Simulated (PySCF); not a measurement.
CH5Cl2NSi, SMILES C[Si](N)(Cl)Cl. Atoms are numbered in the order given.

```xyz
10

C      1.6506    -1.1765     0.3430
Si     0.0355    -0.3520    -0.0293
N     -1.1689    -1.4897    -0.4484
Cl     0.3794     1.0781    -1.5015
Cl    -0.6773     0.6767     1.6122
H      1.5303    -1.8920     1.1697
H      2.0208    -1.7160    -0.5428
H      2.4053    -0.4281     0.6245
H     -2.1401    -1.1984    -0.4799
H     -0.9706    -2.1820    -1.1631
```
Charge 0, spin multiplicity 1.

The structure is a stationary point at PBE0-D3(BJ)/def2-SVP. The values are those of a single conformer.

Calculation: PBE/def2-TZVP in PySCF.

ESP charges are fitted to the potential on shells at 1.4 to 2.0 van der Waals radii. Atomic charges (e):

```csv
atom,IAO,Löwdin,Mulliken,ESP fit,meta-Löwdin
C1,-0.76,-0.44,-0.45,-0.58,-0.62
Si2,1.16,[?],0.56,0.50,1.01
N3,-0.84,-0.23,-0.55,-0.88,-0.72
Cl4,-0.34,[?],-0.23,-0.20,-0.31
Cl5,-0.31,[?],-0.23,-0.14,-0.29
H6,0.18,[?],0.14,0.19,0.15
H7,0.17,[?],0.13,0.19,0.14
H8,0.18,[?],0.15,0.16,0.15
H9,0.28,0.16,0.24,0.37,0.25
H10,0.28,0.16,0.23,0.39,0.25
```

Task: Some entries are withheld; supply them. (The exact figures need the calculation; the answer reports its results.)

Result: 
- Si2, Löwdin: -0.53
- Cl4, Löwdin: 0.21
- Cl5, Löwdin: 0.24
- H6, Löwdin: 0.14
- H7, Löwdin: 0.14
- H8, Löwdin: 0.14

Task: Give the Mayer and Wiberg (Löwdin basis) orders of the bonds. (An estimate is asked for; the answer gives what the named calculation found.)

Result: 
| bond | Mayer | Wiberg |
|---|---|---|
| C1–Si2 | 1.02 | 1.23 |
| Si2–N3 | 1.23 | 1.57 |
| Si2–Cl4 | 1.16 | 1.76 |
| Si2–Cl5 | 1.17 | 1.79 |
| C1–H6 | 0.94 | 0.89 |
| C1–H7 | 0.93 | 0.89 |
| C1–H8 | 0.94 | 0.89 |
| N3–H9 | 0.91 | 0.94 |
| N3–H10 | 0.91 | 0.94 |
